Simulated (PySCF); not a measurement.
Compound: o-anisoyl chloride, C8H7ClO2.
Structure used (GFN2-xTB), in Å, numbered top down from 1:
```
atom  x, y, z in Å
C1     2.3677   -1.4028    0.3440
O2     1.7209   -0.2048   -0.0204
C3     0.3839   -0.1242    0.0345
C4    -0.4423   -1.1622    0.4676
C5    -1.8148   -1.0123    0.4892
C6    -2.4014    0.1757    0.0805
C7    -1.6037    1.2158   -0.3449
C8    -0.2132    1.0956   -0.3772
C9     0.6610    2.1729   -0.8230
O10    1.8447    2.1915   -0.9091
Cl11  -0.2170    3.6630   -1.2983
H12    3.4280   -1.2130    0.1870
H13    2.0503   -2.2382   -0.2878
H14    2.1965   -1.6509    1.3961
H15   -0.0112   -2.0962    0.7908
H16   -2.4301   -1.8326    0.8275
H17   -3.4740    0.2870    0.0942
H18   -2.0539    2.1421   -0.6625
```

Definitions: NICS(0) = −σiso at the ring centroid; NICS(1) = −σiso and NICS(1)zz = −σzz at ±1 Å along the ring normal z. Level: GIAO PBE0/pcSseg-1 (PySCF, non-relativistic, gas phase) on the GFN2-xTB geometry, one conformer.

Ring bond lengths (Å), with Mayer bond orders in brackets: C3–C4 1.396 (1.37), C4–C5 1.381 (1.45), C5–C6 1.387 (1.41), C6–C7 1.378 (1.47), C7–C8 1.396 (1.40), C8–C3 1.419 (1.25).

**Question.** What do the NICS probes read (ppm)?

**Answer.** 
| ring | type | NICS(0) | NICS(1), two faces | NICS(1)zz, two faces | rms pucker (Å) | centre to ring atoms, mean (Å) |
| --- | --- | --- | --- | --- | --- | --- |
| C3–C4–C5–C6–C7–C8 | 6-membered carbocycle; formal bonds all aromatic | -8.9 | -10.7 / -10.6 | -24.6 / -24.6 | 0.00 | 1.39 |

**Question.** What do they say, and how far can they be read as aromaticity?

**Answer.** 
- C3–C4–C5–C6–C7–C8: mean NICS(1)zz -24.6 ppm, shielded. The ring is flat and has no four-coordinate atom; by the NICS criterion it is aromatic.

**Question.** How equal are the bonds by HOMA? HOMA = 1 − mean of α(R − Ropt)² over the ring bonds, with Krygowski's 1993 parameters (CC: Ropt 1.388 Å, α 257.7 Å⁻²).

**Answer.** 
- C3–C4–C5–C6–C7–C8: HOMA 0.95 = 1 − EN − GEO, with mean bond length 1.393 Å, EN = α(Ropt − mean)² = 0.006 and GEO = α × variance = 0.048. The geometric and the magnetic index point the same way.

**Question.** What is the mean of the two in-plane components of NICS at the second NICS(1) probe listed for ring C3–C4–C5–C6–C7–C8, 1 Å off the ring?

**Answer.** The isotropic value is a third of the trace: (3 × -10.6 − (-24.6))/2 = -3.6 ppm.

**Question.** List the ring angles and the Hirshfeld charges of the ring atoms.

**Answer.** 
- C3–C4–C5–C6–C7–C8: C3 118.7° (+0.096 e), C4 120.8° (-0.074 e), C5 120.6° (-0.027 e), C6 119.5° (-0.058 e), C7 121.2° (-0.038 e), C8 119.1° (-0.043 e); sum 720.0° against 720° for a flat convex ring.

Time: 64 s wall. Hardware: one thread of an x86-64 server, shared host. This is the whole shielding run at PBE0/pcSseg-1, SCF included.
